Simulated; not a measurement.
Reactions of GeH₈N₂Si, SMILES `N[SiH](N)[GeH3]`.

Calculated with an electronic-structure code (gas phase, PBE0-D4/def2-TZVP geometries, no zero-point term in ΔE). CBS: MP2 limit from def2 TZ/QZ plus the TZ coupled-cluster correction, frozen cores. This one scheme is used for every species. Functionals use def2-TZVPP. For Ge outer-core shells are correlated without core-valence functions, which leaves a few kJ/mol of doubt a bond. Scalar relativity is left out up to krypton. Each species was taken in one conformer, which may not be the lowest.

| reaction | MP2/CBS(def2) (eV) | PBE-D4 (eV) | CCSD(T)/CBS(def2) (eV) |
| --- | --- | --- | --- |
| `N[SiH](N)[GeH3]` + `NC(=O)S` → `O=C(S)[NH][GeH3]` + `N[SiH2]N` | -0.23 | 0.03 | -0.17 |
| `N[SiH](N)[GeH3]` + `N=C(O)Cl` → `N[SiH](N)O` + `N=[C](Cl)[GeH3]` | -1.27 | -0.85 | -1.21 |
| `N[SiH](N)[GeH3]` + `CO[SiH](O)F` → `CO[SiH](F)[O][GeH3]` + `N[SiH2]N` | -0.33 | -0.10 | -0.30 |
| `N[SiH](N)[GeH3]` + `FC#C[SiH3]` → `N[SiH](N)[SiH3]` + `FC#[C][GeH3]` | 0.44 | 0.39 | 0.40 |
| `N[SiH](N)[GeH3]` + `C[SiH]1CO1` → `N[SiH2][GeH3]` + `C[Si@H]1O[C@@H]1N` | 1.12 | 0.93 | 1.08 |
| `N[SiH](N)[GeH3]` + `NCO[SiH](O)F` → `O[SiH](F)[O][GeH3]` + `NC[SiH](N)N` | -0.88 | -0.57 | -0.80 |
| `N[SiH](N)[GeH3]` + `C[SiH2]Cl` → `N[SiH](Cl)[GeH3]` + `C[SiH2]N` | 0.03 | 0.02 | 0.03 |
| `N[SiH](N)[GeH3]` + CH₃SH → `[SH][GeH3]` + `C[SiH](N)N` | -1.02 | -0.84 | -0.96 |
| `N[SiH](N)[GeH3]` + CH₃NH₂ → `CN[SiH](N)N` + GeH₄ | -0.68 | -0.50 | -0.64 |
| `N[SiH](N)[GeH3]` + `[SiH3][N]([SiH3])[AlH][Cl]` → `N[SiH](Cl)[GeH3]` + `[NH2][AlH][N]([SiH3])[SiH3]` | 0.23 | 0.18 | 0.23 |

Largest T1 diagnostic: 0.015, for `NC(=O)S`.

Wall-clock times of runs on species here (5 to 14 atoms): PBE-D4/def2-TZVPP single point (29 runs), 0.4 to 9.5 s each on 2 to 4 threads, plus one NVIDIA H100 GPU for 2 of the runs; PBE0-D4/def2-TZVP vibrational analysis (24 runs), 7.5 s to 3.6 min each on 2 to 4 threads, plus one NVIDIA H100 GPU for 2 of the runs. They ran on various AMD EPYC, Arm Neoverse and Intel Xeon processors (where recorded). Some hosts and some GPUs were shared with other jobs. The program was a development build.
